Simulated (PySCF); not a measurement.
PySCF (NMR shieldings with GIAOs, density fitting), isolated neutral molecules in closed-shell states, PBE0-D3(BJ)/def2-TZVP geometries kept fixed through all settings. PBE0: 25 % exact exchange; B97-2: 21 % exact exchange.

HOMO energy (eV):

```json
{"molecule": "COC(=O)C1CC1", "PBE0/pcSseg-2": "-8.02", "B97-2/pcSseg-2": "-7.70"}
{"molecule": "O=C1CCOCC1", "PBE0/pcSseg-2": "-7.21", "B97-2/pcSseg-2": "-6.93"}
{"molecule": "c1nnco1", "PBE0/pcSseg-2": "-8.42", "B97-2/pcSseg-2": "-8.13"}
{"molecule": "C=C[C@H](C)F", "PBE0/pcSseg-2": "-7.68", "B97-2/pcSseg-2": "-7.42"}
{"molecule": "C=CCOC(C)=O", "PBE0/pcSseg-2": "-7.77", "B97-2/pcSseg-2": "-7.49"}
{"molecule": "CCc1ccccc1", "PBE0/pcSseg-2": "-6.98", "B97-2/pcSseg-2": "-6.73"}
{"molecule": "N#CC(N)=O", "PBE0/pcSseg-2": "-8.87", "B97-2/pcSseg-2": "?"}
{"molecule": "OCC(Cl)(Cl)Cl", "PBE0/pcSseg-2": "-8.76", "B97-2/pcSseg-2": "-8.48"}
{"molecule": "O=C(O)c1ccccc1F", "PBE0/pcSseg-2": "-7.61", "B97-2/pcSseg-2": "-7.35"}
{"molecule": "C=CC(=O)OCC", "PBE0/pcSseg-2": "-8.04", "B97-2/pcSseg-2": "-7.73"}
```

Question: Predict the missing value of `N#CC(N)=O` from the other molecules.

Answer: The functional change moves the other 9 molecules by +0.28 eV on average (standard deviation 0.02), which puts `N#CC(N)=O` at -8.87 + 0.28 = -8.59 eV. A straight line through the pairs, y = 0.979x + 0.11, gives -8.57 eV. The run gave -8.56 eV: the mean change misses by 0.03, the line by 0.01 eV.

Question: Which of the two rules would one have trusted beforehand?

Answer: Leaving out each listed molecule in turn and predicting it from the rest, the mean change misses by 0.019 eV on average and the line by 0.021; so neither has a clear lead.

Question: Is the change the same for all, and does it alter the order of the molecules?

Answer: Among the 9 molecules with both values given it runs from +0.25 eV for `CCc1ccccc1` to +0.32 eV for `COC(=O)C1CC1`; `N#CC(N)=O` moves by +0.31 eV, inside this range. The change is of one sign for all of them. No pair among the 9 changes order.

Neither level serves as a reference here, and other classes of molecule may behave otherwise.

Wall time of the runs with 7 to 18 atoms in the input: B97-2/pcSseg-2 NMR shielding (10 runs), 8.6 s to 2.8 min each; PBE0/pcSseg-2 NMR shielding (10 runs), 11 s to 3.3 min each. They ran on 1 to 2 threads of various AMD EPYC, Arm Neoverse and Intel Xeon processors. Each time covers all that its run computed. The hosts were shared with other jobs, which can slow a run.
